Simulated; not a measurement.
Basis sets compared for SiHMe2(NHiPr) (C₅H₁₅NSi). Charge 0, multiplicity 1. Geometry PBE-D4/def2-SVP. The program on 4 threads of Intel Xeon 6975P-C on a shared host; times are rough, and most runs start from earlier orbitals.

```xyz
22

C     0.1355    0.5120    2.7474
C     2.0012    1.6080    0.5539
C    -0.5366   -1.2158   -1.0771
C    -0.1559   -0.4690   -2.3680
C    -2.0307   -1.0674   -0.7637
N     0.2902   -0.8331    0.0744
Si    0.3566    0.7267    0.8823
H    -0.7751    1.5615    0.3388
H     0.9373   -0.1306    3.1682
H    -0.8358    0.0270    2.9719
H     0.1705    1.4862    3.2781
H     2.1348    1.8100   -0.5282
H     2.8576    0.9855    0.8897
H     2.0616    2.5745    1.0964
H     1.1490   -1.3865    0.1305
H    -0.3497   -2.3000   -1.2517
H    -0.3528    0.6189   -2.2598
H    -0.7345   -0.8331   -3.2429
H     0.9227   -0.5966   -2.5922
H    -2.2978   -0.0046   -0.5903
H    -2.6523   -1.4345   -1.6055
H    -2.2957   -1.6392    0.1476
```

Another isomer (singlet) lies 0.48 eV lower at PBE0-D4/def2-TZVP; other spin states weren't run for this one.

Binding counts from free atoms (C triplet, N quartet, Si triplet, H doublet) in the same basis, without a counterpoise term.

| level | functions | energy (Eh) | HOMO (eV) | LUMO (eV) | binding per atom (eV) | wall time |
| --- | --- | --- | --- | --- | --- | --- |
| PBE-D4/def2-SVP | 177 | -543.0752 | -4.83 | 0.62 | 4.02 | 1.2 s |
| PBE0-D4/def2-SVP | 177 | -543.1561 | -6.24 | 1.48 | 3.98 | 1.6 s |

**Question.** Estimate the rows for PBE-D4/def2-TZVP (with forces), PBE0-D4/def2-TZVP.

**Answer.** 
```csv
level,functions,energy (Eh),HOMO (eV),LUMO (eV),binding per atom (eV),wall time
PBE-D4/def2-TZVP (with forces),313,-543.4604,-5.04,0.08,4.00,2.8 s
PBE0-D4/def2-TZVP,313,-543.5325,-6.38,0.89,3.95,3.5 s
```
